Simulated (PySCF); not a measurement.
Computed properties of Ga2(mu-NMe2)2(H)4 (C4H16Ga2N2), SMILES C[N](C)[GaH2].C[N](C)[GaH2] (of the two monomers; the molecule is their bridged dimer), neutral, multiplicity 1

Ga2(mu-NMe2)2(H)4 (C4H16Ga2N2), SMILES C[N](C)[GaH2].C[N](C)[GaH2] (of the two monomers; the molecule is their bridged dimer), neutral, multiplicity 1. The structure is a stationary point at r2SCAN-D4/def2-SVP. The isomer is the one that the SMILES or the coordinates give; other isomers of the formula were not compared. Other conformers were not sampled. All values are computed for the isolated molecule unless a solvent is named; none is compared with measurement here.

**Structure.** The optimised structure has C2v symmetry. All 66 harmonic modes at r2SCAN-D4/def2-SVP (PySCF) are real, so it is a minimum.

**Vibrations.** The strongest infrared lines (harmonic, unscaled, degenerate partners summed) lie at 697 cm⁻¹ (397 km/mol, H 96 %), 1965 cm⁻¹ (385 km/mol, H 98 %), 731 cm⁻¹ (234 km/mol, H 98 %). The softest mode is at 27 cm⁻¹ and the zero-point energy is 122.0 kcal/mol.

**Electronic structure.** ωB97X/def2-SVP (PySCF) places the frontier levels at -9.49 and 2.05 eV, a gap of 11.54 eV, and gives a dipole moment of 0.58 D and a mean polarisability of 106.6 bohr³. PBE/def2-SVP (PySCF) at the same geometry gives -5.89 and -0.57 eV, so its gap is 6.22 eV narrower. An orbital gap is neither the optical nor the fundamental gap.

**Excitations.** TDA-M06-2X/def2-SVP (PySCF) has S1 at 6.39 eV (194 nm, f = 0.000, dark); the most intense of the 6 singlets computed lies at 7.42 eV (f = 0.08). T1 (TDA) is at 6.24 eV, 0.15 eV under S1. TDA-PBE/def2-SVP (PySCF) puts S1 at 5.36 eV. No vertical singlet excitation falls in the visible range (under 3.1 eV).

**NMR.** GIAO shifts at PBE0/pcSseg-1 (PySCF) (non-relativistic, atoms alike by connectivity averaged): ¹³C at 50.6 ppm against TMS; ¹H from 2.8 to 4.5 ppm against TMS.
